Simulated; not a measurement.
Ionisation ladder of fermium, from Fm88+ to Fm99+. Each ion is in the ground configuration listed by NIST, and IE = E(next ion) - E(this ion), with E = 0 for the bare nucleus. Method: Dirac Kohn-Sham, exchange-only PBE, spin-unpolarised, spherical densities, finite nucleus; open shells fill j = l - 1/2 first; Fermi nuclear charge, rms radius 5.89 fm (estimated from 0.836 A^(1/3) + 0.57 fm); computed with a radial shooting solver on a logarithmic mesh with Libxc functionals.

species	configuration	E (hartree)	IE, Delta-SCF (eV)	IE, NIST (eV)	kind	error (eV)
Fm88+	[Ne] 3s2	-23272.6874	14900.9	14800	theory	+100.9
Fm89+	[Ne] 3s1	-22725.0906	15089.0	15000	theory	+89.0
Fm90+	[Ne]	-22170.5817	30421	30300	theory	+120.6
Fm91+	[He] 2s2 2p5	-21052.6445	30894	30800	theory	+94.1
Fm92+	[He] 2s2 2p4	-19917.3084	31369	31300	theory	+68.7
Fm93+	[He] 2s2 2p3	-18764.5282	31844	31800	theory	+44.0
Fm94+	[He] 2s2 2p2	-17594.2828	38645	38400	theory	+244.5
Fm95+	[He] 2s2 2p1	-16174.1229	39261	39100	theory	+160.7
Fm96+	[He] 2s2	-14731.3176	40126	40000	theory	+125.6
Fm97+	[He] 2s1	-13256.7297	40588	40482	theory	+106.3
Fm98+	[He]	-11765.1310	159153	158171	theory	+981.7
Fm99+	1s1	-5916.3765	160993	160808	theory	+184.8

Reference values: NIST Atomic Spectra Database (exp. = measured, semi-emp. = semi-empirical, theory = theoretical value adopted there). Errors are taken from the NIST values before rounding. The ionisation energy per charge of the ion left behind rises most, in proportion, at Fm98+ ([He]), from 414.17 to 1607.6 eV. Spin polarisation and multiplet splitting are left out, so open shells lie too high by an amount that depends on their filling.

Beside tabulated values, note that spin-unpolarised runs miss the spin-polarisation part of the exchange energy of open shells.

Cost: 12 timed runs behind this needed 0.02 to 0.05 s of wall time each (median 0.03 s), on one thread (processor not recorded).
